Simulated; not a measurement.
Minus the highest occupied eigenvalue as an estimate of the ionisation energy, In20+ to In39+. The LB94 potential has the -1/r tail that LDA and GGA lack but no energy functional. Method: non-relativistic Kohn-Sham, LB94 model potential, spin-polarised, spherical densities, point nucleus; open shells are filled with parallel spins first (spin-orbit coupling, left out, can overturn this in heavy ions); relativity is left out, which matters for an element this heavy; computed with a radial shooting solver on a logarithmic mesh with Libxc functionals.

| species | configuration | HOMO | -e(HOMO) (eV) | <r> (bohr) | IE, NIST (eV) | kind |
|---|---|---|---|---|---|---|
| In20+ | [Ar] 3d10 4s1 | 4s up | 586.73 | 0.746 | 593.4 | semi-emp. |
| In21+ | [Ar] 3d10 | 3d | 1041.7 | 0.315 | 1043 | theory |
| In22+ | [Ar] 3d9 | 3d down | 1109.9 | 0.311 | 1109 | theory |
| In23+ | [Ar] 3d8 | 3d down | 1179.4 | 0.306 | 1181 | theory |
| In24+ | [Ar] 3d7 | 3d down | 1250.3 | 0.302 | 1255 | theory |
| In25+ | [Ar] 3d6 | 3d down | 1322.4 | 0.298 | 1328 | theory |
| In26+ | [Ar] 3d5 | 3d up | 1411.7 | 0.293 | 1413 | theory |
| In27+ | [Ar] 3d4 | 3d up | 1488.0 | 0.289 | 1496 | theory |
| In28+ | [Ar] 3d3 | 3d up | 1565.6 | 0.286 | 1575 | theory |
| In29+ | [Ar] 3d2 | 3d up | 1644.4 | 0.282 | 1659 | theory |
| In30+ | [Ar] 3d1 | 3d up | 1724.5 | 0.278 | 1738 | theory |
| In31+ | [Ar] | 3p | 1948.5 | 0.314 | 1961 | semi-emp. |
| In32+ | [Ne] 3s2 3p5 | 3p down | 2020.7 | 0.312 | 2029 | semi-emp. |
| In33+ | [Ne] 3s2 3p4 | 3p down | 2093.4 | 0.309 | 2111 | semi-emp. |
| In34+ | [Ne] 3s2 3p3 | 3p up | 2178.5 | 0.307 | 2207 | semi-emp. |
| In35+ | [Ne] 3s2 3p2 | 3p up | 2253.3 | 0.304 | 2317 | semi-emp. |
| In36+ | [Ne] 3s2 3p1 | 3p up | 2328.6 | 0.302 | 2373 | semi-emp. |
| In37+ | [Ne] 3s2 | 3s | 2482.0 | 0.315 | 2555 | semi-emp. |
| In38+ | [Ne] 3s1 | 3s up | 2558.6 | 0.313 | 2628.8 | semi-emp. |
| In39+ | [Ne] | 2p | 6068.0 | 0.112 | 6126 | semi-emp. |

Reference values: NIST Atomic Spectra Database (exp. = measured, semi-emp. = semi-empirical, theory = theoretical value adopted there). Relativity is left out here, which matters for elements this heavy. Open shells are spherical and high-spin; term and fine-structure splittings are not resolved. For the highly charged ions the gap to NIST does not measure LB94 alone. Relativity, which these runs lack, binds the s electron of In38+ more strongly by about 60 eV (Dirac minus Schroedinger energy of a one-electron ion with the same level; inner penetration adds to it), while NIST minus -e(HOMO) is 70.166 eV. Steps in the NIST column where removal passes from j = l + 1/2 to j = l - 1/2 have no counterpart in these runs.

Time and hardware: 20 timed runs behind this took 0.06 to 0.12 s of wall time each (median 0.1 s), on one thread (processor not recorded).
